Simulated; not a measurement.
Isolated molecules relaxed with PBE0-D4/def2-TZVP; ΔE leaves out vibrations. CBS: MP2 limit from def2 TZ/QZ plus the TZ coupled-cluster correction, frozen cores. This one scheme is used for every species. Functionals use def2-TZVPP. B3LYP here is the variant with VWN-RPA as its local correlation; programs differ in this. HSE06 is defined as in plane-wave codes. One conformer a species, not always the lowest.

Consider the ligand exchange at the Al–C bond: `C[CH2][Al]([Cl])[Cl]` + `CCO` → `CC[O][Al]([Cl])[Cl]` + `CC`.

```
             level  ΔE (kJ/mol)  difference from CCSD(T)/CBS
            PBE-D4       -125.9                         12.1
         revPBE-D4       -126.5                         11.5
         r2SCAN-D4       -139.6                         -1.6
            B97M-V       -142.1                         -4.1
           PBE0-D4       -129.6                          8.4
          B3LYP-D4       -141.6                         -3.6
        r2SCANh-D4       -139.6                         -1.6
        r2SCAN0-D4       -139.7                         -1.7
          HSE06-D4       -129.2                          8.8
          BHLYP-D4       -147.2                         -9.2
      CAM-B3LYP-D4       -144.7                         -6.7
           ωB97X-V       -137.5                          0.5
            B2PLYP       -143.6                         -5.6
          PBE-QIDH       -136.6                          1.4
               PBE       -125.8                         12.2
            revPBE       -125.5                         12.5
              BLYP       -139.0                         -1.0
            r2SCAN       -139.4                         -1.4
              PBE0       -129.5                          8.5
             B3LYP       -141.5                         -3.5
           r2SCANh       -139.4                         -1.4
           r2SCAN0       -139.4                         -1.4
             HSE06       -129.1                          8.9
         CAM-B3LYP       -144.5                         -6.5
           LC-ωPBE       -135.2                          2.8
RPA@PBE/def2-TZVPP       -138.2                         -0.2
       HF/def2-SVP       -152.4                        -14.4
      MP2/def2-SVP       -148.5                        -10.5
     CCSD/def2-SVP       -147.2                         -9.2
  CCSD(T)/def2-SVP       -145.9                         -7.9
     HF/def2-TZVPP       -154.6                        -16.6
SCS-MP2/def2-TZVPP       -144.9                         -6.9
   CCSD/def2-TZVPP       -141.9                         -3.9
CCSD(T)/def2-TZVPP       -139.7                         -1.7
     HF/def2-QZVPP       -155.6                        -17.6
    MP2/def2-QZVPP       -141.5                         -3.5
SCS-MP2/def2-QZVPP       -144.4                         -6.4
      HF/CBS(def2)       -155.8                        -17.8
     MP2/CBS(def2)       -140.4                         -2.4
    CCSD/CBS(def2)       -140.2                         -2.2
       CCSD(T)/CBS       -138.0                            0
```

Largest T1 diagnostic among the species: 0.010.

In def2-TZVPP, CCSD(T) changes the Hartree–Fock value by +14.9 kJ/mol (the triples alone add +2.2 kJ/mol) and MP2 changes it by +12.5 kJ/mol. Leaving LDA and LC-ωPBE aside and taking each functional with its dispersion term where it has one, the values spread over 21.2 kJ/mol, from BHLYP-D4 to PBE-D4.

CCSD(T)/CBS has its own doubt, a few kJ/mol and more with outer-core shells, so smaller differences from it don't rank the levels.

Wall times of runs on species here (8 to 11 atoms): revPBE-D4/def2-TZVPP single point (4 runs), 0.6 to 2.2 s each on 2 to 4 threads; PBE0-D4/def2-TZVPP single point (4 runs), 0.65 to 3.8 s each on 2 to 4 threads; r2SCAN-D4/def2-TZVPP single point (4 runs), 1.1 to 5.5 s each on 2 to 4 threads; r2SCANh-D4/def2-TZVPP single point (4 runs), 1.1 to 5.5 s each on 2 to 4 threads; MP2/def2-QZVPP single point (3 runs), 15 to 26 s each on 2 to 4 threads; CCSD(T)/def2-QZVPP single point, 4.8 min on 2 threads. They ran on Intel Xeon Platinum 8259CL or Intel Xeon at 2.8 GHz (where recorded). Some hosts were shared, so the times are rough. The program was a development build.
